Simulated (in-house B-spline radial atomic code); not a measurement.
Ionising Sg with different functionals

Computed with a radial B-spline atomic code at the basis-set limit: scalar-relativistic (spin-free X2C) Hamiltonian, Fermi nucleus of rms radius 5.96664 fm, spin-polarised at highest spin, spherical fractional occupations for the functionals, and exact exchange of hybrids averaged over the configuration. The ionisation energy is the difference of two self-consistent energies, [Rn] 5f14 6d4 7s2 → [Rn] 5f14 6d3 7s2, without Breit or QED terms; ε is the level of the shell that loses the electron (its least bound occupied spin orbital). There is no spin-orbit coupling in this Hamiltonian.

```tsv
method	rung	ΔSCF (eV)	-ε(6d) (eV)
PBE0	global hybrid	8.26	5.53
B3LYP	global hybrid	8.16	5.16
TPSSh	global hybrid	8.30	4.84
BHandHLYP	global hybrid	7.92	6.42
r2SCAN0	global hybrid	8.51	5.79
B97-1	global hybrid	8.14	5.20
HSE06	range-separated hybrid	8.22	5.09
wB97X	range-separated hybrid	7.76	7.47
CAM-B3LYP	range-separated hybrid	7.99	6.60
LC-wPBE	range-separated hybrid	7.94	7.93
```

(1) Among the functionals, which spreads more, the ΔSCF values or the orbital energies?

(2) How do they compare with the NIST value?

Results:

(1) The orbital energies: ΔSCF values span about 0.74 eV and the orbital energies 3.09 eV; here energy differences depend much less on the functional than eigenvalues do.

(2) NIST lists 7.8 eV ± 0.5 (semi-empirical, ground level to ground level). Errors run from -0.04 to +0.71 eV; all lie within about twice that uncertainty, so the table can't rank the methods.

Time and hardware: 10 timed runs behind this took 1.4 to 14 s of wall time each (median 2.1 s), on one thread (processor not recorded).
